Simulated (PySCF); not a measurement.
Species: C₅H₉FO₂S.
SMILES with atom numbers: `[CH3:1][CH2:2][C@@H:3]1[C@@H:4]([F:5])[CH2:6][S:7]1(=[O:8])=[O:9]`

Probes without a nucleus sit at each ring's centroid and 1 Å off its mean plane on both sides; NICS is minus the shielding there, NICSzz its component along the normal. Level: GIAO PBE0/pcSseg-1 (PySCF, non-relativistic, gas phase) on the GFN2-xTB geometry, one conformer.

Ring bond lengths (Å), with Mayer bond orders in brackets: C3–C4 1.535 (0.96), C4–C6 1.530 (1.02), C6–S7 1.835 (0.87), S7–C3 1.838 (0.82).

**Question.** Give the NICS values of each ring in ppm.

**Answer.** 
```tsv
ring	type	NICS(0)	NICS(1), two faces	NICS(1)zz, two faces	rms pucker (Å)	centre to ring atoms, mean (Å)
C3–C4–C6–S7	4-membered ring with S; formal bonds all single	-2.2	-0.1 / -2.5	4.3 / 1.2	0.07	1.19
```

**Question.** What can be read from them?

**Answer.** 
- C3–C4–C6–S7: mean NICS(1)zz 2.7 ppm, near zero. C3, C4, C6, S7 have four or more neighbours, and the NICS criterion for π rings isn't applied. The two faces differ by 3.1 ppm, so no symmetry operation interchanges them.

**Question.** At the second NICS(1) probe listed for ring C3–C4–C6–S7, 1 Å off the ring, how large is the induced field along the normal in 7.05 T applied along it?

**Answer.** NICSzz × B0 = 1.2 ppm × 7.05 T = 8 μT, along the applied field.

Conformer computed: `[CH3:1][CH2:2][C@@H:3]1[C@@H:4]([F:5])[CH2:6][S:7]1(=[O:8])=[O:9]`: C1–C2–C3–C4 172°.

The PBE0/pcSseg-1 NMR shielding run behind this (18 atoms in its input) needed 42 s on one thread of Arm Neoverse V2, with a peak memory of 0.92 GiB. The host was shared, so the time is rough.
